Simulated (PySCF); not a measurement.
Finite-field polarisability of B⁺ (boron, charge +1)

[He] 2s2, closed-shell 1S. All numbers are calculated (PySCF 2.14, the non-relativistic Hamiltonian (point nucleus), in aug-cc-pVQZ with one added diffuse shell each of s, p, d, f, g type (7s6p5d4f3g, 105 functions)). Frozen: 1s2. Energy changes in a uniform field (μhartree):

| axis | F (au) | HF | MP2 | CCSD | CCSD(T) |
| --- | --- | --- | --- | --- | --- |
| x | 0.0042 | -100.288 | -94.745 | -85.234 | -85.234 |
| x | 0.0084 | -401.209 | -379.044 | -341.026 | -341.026 |

Derive α along x at CCSD(T) from the two fields.

With ΔE = −αF²/2 − γF⁴/24, α = −(16 ΔE(F) − ΔE(2F))/(6F²) = 9.663 bohr³.

And the mean polarisability at each level?

HF 11.37, MP2 10.74, CCSD 9.663, CCSD(T) 9.663 bohr³.

The same two fields give the second hyperpolarisability, to two digits from the fit; its basis error is larger: HF 350, MP2 410, CCSD 580, CCSD(T) 580 au.
